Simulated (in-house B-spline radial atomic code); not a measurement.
Ionisation energies along the 66-electron series, configuration [Kr] 4d10 4f14 5s2 5p4, as differences of self-consistent energies. Dirac energy differences include first-order Breit, QED and recoil terms. NIST's values go from ground level to ground level; the uncertainty of those that are theory runs from under 0.1 % in few-electron ions to several per cent in heavy many-electron ones. Computed with a radial B-spline atomic code at the basis-set limit: Dirac-Hartree-Fock, average of the configuration, finite nuclei.

For ions that NIST doesn't list, the configuration is carried over from the isoelectronic series.

| ion | configuration after | ionisation energy (eV) | IE/(q+1)² (eV) | Breit and QED recoil part (eV) | tabulated value (eV) | computed minus tabulated (eV) |
| --- | --- | --- | --- | --- | --- | --- |
| Cm30+ | [Kr] 4d10 4f14 5s2 5p3 | 1005.0 | 1.0457 | -1.3234 | 990 | 15.0 |
| Bk31+ | [Kr] 4d10 4f14 5s2 5p3 | 1058.2 | 1.0334 | -1.4132 | 1040 | 18.2 |
| Cf32+ | [Kr] 4d10 4f14 5s2 5p3 | 1112.9 | 1.0219 | -1.5071 | 1090 | 22.9 |
| Es33+ | [Kr] 4d10 4f14 5s2 5p3 | 1168.8 | 1.0111 | -1.6054 | 1140 | 28.8 |
| Fm34+ | [Kr] 4d10 4f14 5s2 5p3 | 1226.1 | 1.0009 | -1.7082 | 1190 | 36.1 |
| Md35+ | [Kr] 4d10 4f14 5s2 5p3 | 1284.8 | 0.99137 | -1.8157 | 1250 | 34.8 |
| No36+ | [Kr] 4d10 4f14 5s2 5p3 | 1344.9 | 0.98237 | -1.928 | 1300 | 44.9 |
| Lr37+ | [Kr] 4d10 4f14 5s2 5p3 | 1406.3 | 0.97389 | -2.0453 | 1360 | 46.3 |
| Rf38+ | [Kr] 4d10 4f14 5s2 5p3 | 1469.1 | 0.9659 | -2.1678 | - | - |
| Db39+ | [Kr] 4d10 4f14 5s2 5p3 | 1533.4 | 0.95836 | -2.2957 | - | - |
| Sg40+ | [Kr] 4d10 4f14 5s2 5p3 | 1599.0 | 0.95125 | -2.4292 | - | - |
| Bh41+ | [Kr] 4d10 4f14 5s2 5p3 | 1666.1 | 0.94453 | -2.5685 | - | - |
| Hs42+ | [Kr] 4d10 4f14 5s2 5p3 | 1734.7 | 0.93818 | -2.7138 | - | - |

Where a p, d or f electron is removed, the computed value is a mean over both j, so it misses the tabulated one by a part of the spin-orbit splitting; averaging over terms and missing correlation add to the gap, relatively most at low charge.

Time and hardware: 26 timed runs behind this took 0.84 to 1.8 s of wall time each (median 1.1 s), on one thread (processor not recorded).
